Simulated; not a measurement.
Values are calculated unless marked as measured or tabulated.
Question: Np XLII, configuration [Kr] 4d10 4f6. Code: a radial shooting solver on a logarithmic mesh with Libxc functionals. Model: scalar-relativistic Kohn-Sham, SCAN, spin-polarised, spherical densities, finite nucleus; open shells are filled with parallel spins first (spin-orbit coupling, left out, can overturn this in heavy ions); meta-GGA in the generalised Kohn-Sham scheme; Fermi nuclear charge, rms radius 5.7436 fm. Some entries of the table are withheld. Estimate them.

| orbital | occ. | eigenvalue (hartree) | <1/r> (bohr^-1) |
|---|---|---|---|
| 1s down | 1 | -4439.623 | 125.0 |
| 1s up | 1 | -4439.622 | 125.0 |
| 2s up | 1 | -884.1031 | 29.51 |
| 2s down | 1 | -884.0770 | 29.51 |
| 2p up | 3 | -742.4561 | 24.50 |
| 2p down | 3 | -742.4329 | 24.50 |
| 3s up | 1 | -269.1184 | 10.91 |
| 3s down | 1 | -268.7357 | 10.93 |
| 3p up | 3 | -229.6353 | 9.508 |
| 3p down | 3 | -229.2018 | 9.525 |
| 3d up | 5 | (1) | 8.798 |
| 3d down | 5 | (2) | 8.812 |
| 4s up | 1 | -109.3525 | (3) |
| 4s down | 1 | -108.7228 | (4) |
| 4p up | 3 | -95.68087 | 4.425 |
| 4p down | 3 | -95.09757 | 4.408 |
| 4d up | 5 | -82.49022 | 4.072 |
| 4d down | 5 | -81.88747 | 4.054 |
| 4f up | 6 | (5) | 3.796 |

Answer: 
(1) 3d up eigenvalue (hartree): -196.0120
(2) 3d down eigenvalue (hartree): -195.6507
(3) 4s up <1/r> (bohr^-1): 4.964
(4) 4s down <1/r> (bohr^-1): 4.946
(5) 4f up eigenvalue (hartree): -69.58862

Cost: the run behind this needed 0.2 s (wall time) on one thread (processor not recorded).
